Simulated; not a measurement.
A correction line for wB97M-V/def2-TZVPP: vertical ionisation energy

The vertical ionisation energy (cation less neutral) in eV of 7 molecular compounds of Zr: x at wB97M-V/def2-TZVPP, y at CCSD(T)/def2-TZVPP. Shapes, held fixed at every level: PBE0-D4/def2-TZVP. Flexible molecules stand in one conformer, not always the lowest. Programs: an electronic-structure code.

| molecule | x (eV) | y (eV) |
| --- | --- | --- |
| C2H11FN2OSiZr (SMILES C[N](C)[Zr]([NH2])([F])[O][SiH3]) | 8.29 | 8.34 |
| C3H9F2NSeZr (SMILES C[Se][Zr]([F])([F])[N](C)C) | 8.44 | 8.43 |
| C3H9Cl2NOZr (SMILES CC[N](C)[Zr]([OH])([Cl])[Cl]) | 8.72 | 8.78 |
| Zr(SeH)3F | 9.40 | 9.33 |
| Zr(CH3)3(OH) | 9.40 | 9.36 |
| C2H6Cl2OZr (SMILES C[O][Zr]([CH3])([Cl])[Cl]) | 10.07 | ? |
| C8H4Zr (SMILES C#[C][Zr]([C]#C)([C]#C)[C]#C) | 10.30 | 10.46 |

Task: Fit y = c + s·x to the known rows and predict y for C2H6Cl2OZr.

Result: 
1. Means of the 6 rows: x = 9.0917, y = 9.117.
2. Σ(Δx)² = 2.8557, Σ(Δx·Δy) = 2.9592, so the slope is 2.9592/2.8557 = 1.0362.
3. Intercept: 9.117 − (1.0362) × 9.0917 = -0.304. The largest residual of the fit is 0.11.
4. C2H6Cl2OZr: -0.304 + 1.0362 × 10.07 = 10.13 eV.

CCSD(T)/def2-TZVPP gives 9.93 eV, so the prediction is off by +0.20 eV, more than the largest residual. Uncorrected, wB97M-V/def2-TZVPP misses C2H6Cl2OZr by +0.14 eV, and the other rows by 0.07 on average. The line makes this one worse. Left out in turn, the other rows are missed by 0.11 eV on average, worse than no correction. Cations run unrestricted. For atoms past krypton def2 sets carry core potentials with scalar relativity. Relativity is left out for Se. Outer-core shells of Se, Zr are correlated, in sets that cover them unevenly.

Wall time of the runs with 8 to 19 atoms in the input: wB97M-V/def2-TZVPP single point (7 runs), 5.5 to 30 s each on 2 to 4 threads, plus one NVIDIA H100 GPU for 6 of the runs; CCSD(T)/def2-TZVPP single point (7 runs), 11 to 36 s each on one NVIDIA H100 GPU, with 2 to 4 threads. They ran on 2 to 4 threads of AMD EPYC 7R13 (where recorded), plus one NVIDIA H100 GPU for 13 of the runs. The times give a sense of scale, and aren't a controlled comparison. Some hosts and some GPUs were shared with other jobs. The program was a development build.
